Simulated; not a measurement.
Fractional charge and spin in the 7s shell of uranium: the spin-up occupation runs from 0 to 1 and the spin-down occupation from 0 to 1; the fullest corner is U+, [Rn] 5f(up 1.5, down 1.5) 7s(up 1, down 1). All-electron calculation, scalar-relativistic Kohn-Sham, PBE, spin-polarised, spherical densities, point nucleus. Program: a radial shooting solver on a logarithmic mesh with Libxc functionals. Energy (eV) minus the two flat planes that join the four corners (they meet along the diagonal where the two added fractions sum to one electron); zero is where a piecewise linear energy would lie.

down \ up       0     0.5       1
0           0.000  -0.734   0.000
0.5        -0.734   0.181  -0.674
1           0.000  -0.674   0.000

Corners above the fullest one (they belong to U2+ and the next ion): (up 1, down 0) 12.578 eV, (up 0, down 1) 12.578 eV, (up 0, down 0) 31.502 eV. With half an added electron in each spin the energy lies 0.181 eV from the planes, and with half an added electron in spin up alone -0.734 eV. The planes are only a guide here: the flat-plane condition holds for ground states with one frontier orbital, while other shells are open and held unpolarised.

Cost: 6 timed runs behind this took 0.5 to 0.52 s of wall time each (median 0.51 s), on one thread (processor not recorded).
